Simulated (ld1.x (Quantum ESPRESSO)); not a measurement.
## Pseudopotential generation for americium (Am): ultrasoft, PBE, scalar-relativistic.

ld1.x (Quantum ESPRESSO) 7.5 input, shortened:

```
&input
   title='Am', zed=95., rel=1, dft='PBE', iswitch=3,
   config='[Rn] 5f6 6d1 7s1.5 7p0'
 /
 &inputp
   pseudotype=3, tm=.true., lloc=-1, rcloc=1.80,
   nlcc=.true.
 /
6
6S  1  0   2.00   0.00  1.85  2.25  0.0
7S  2  0   1.50   0.00  1.85  2.25  0.0
6P  2  1   6.00   0.00  2.35  2.84  0.0
7P  3  1   0.00   0.00  2.35  2.84  0.0
6D  3  2   1.00   0.00  2.80  3.35  0.0
6D  3  2   0.00  -0.05  2.80  3.35  0.0
 &test
   configts(1)='6s2 6p6 6d1 7s1.5 7p0'
 /
```

Poles of the logarithmic derivatives, all-electron (AE) and pseudo (PS). s: poles at 0.6 (AE) and -4.3, 1.1 (PS) Ry. p: poles at -2.0, 1.8 (AE) and -2.1, 0.2, 4.3 (PS) Ry. d: poles at 0.1, 3.7 (AE) and -0.0, 3.6 (PS) Ry. Test radius 3.63 bohr.

- Largest excitation error: -2099 meV (all-electron minus pseudo) for 6s2 6p5 6d1 7s2 7p0, out of 7 test configurations
- Lowest eigenvalue of the overlap operator: -0.22 (p channel); it is negative, so in a basis up to 400 Ry S is not positive definite and the file is unfit for use

An occupied level of the Bessel-basis test differs from the generator's by 1.09 Ry, so cutoffs and ghosts were not judged. Its overlap operator is not positive definite in a basis up to 400 Ry (lowest eigenvalue p -0.22), so the file is unfit for use: the generalised eigenproblem breaks down once the basis is large enough, and its test numbers describe a broken file. The potential misses its own reference levels by up to 1.2 eV, so it is not fit for use.

Cost: the run behind this took 2.6 s of wall time on one thread (processor not recorded).
